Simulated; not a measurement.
The numbers below are computed, except where a source is named.
Initial-state core-level shifts of the einsteinium ion Es+ when its valence configuration changes from [Rn] 5f11 7s1. Level of theory: Dirac Kohn-Sham, BLYP, spin-unpolarised, spherical densities, point nucleus; open shells fill j = l - 1/2 first (a radial shooting solver on a logarithmic mesh with Libxc functionals). Shifts are changes of the shell-averaged eigenvalues in eV (positive: less bound).

valence                    3d       4s       4d       4f
5f11 6d1               +0.989   +0.986   +0.989   +0.986
5f10 6d1 7s1           -5.331   -5.335   -5.325   -5.358
5f11 6d0.5 7s0.5       +0.525   +0.523   +0.524   +0.523
5f11 7p1               -1.123   -1.126   -1.126   -1.125
5f9 7s2 7p1           -15.545  -15.503  -15.481  -15.550
5f10 6d0.5 7s0.5 7p1   -7.122   -7.124   -7.116   -7.147
5f10 7s1 7p1           -7.884   -7.880   -7.874   -7.903
5f10.5 7s1.5           -3.258   -3.258   -3.256   -3.270
5f10.5 6d1 7s0.5       -2.024   -2.030   -2.025   -2.042

Run times: 10 timed runs behind this took 0.24 to 0.28 s of wall time each (median 0.26 s), on one thread (processor not recorded).
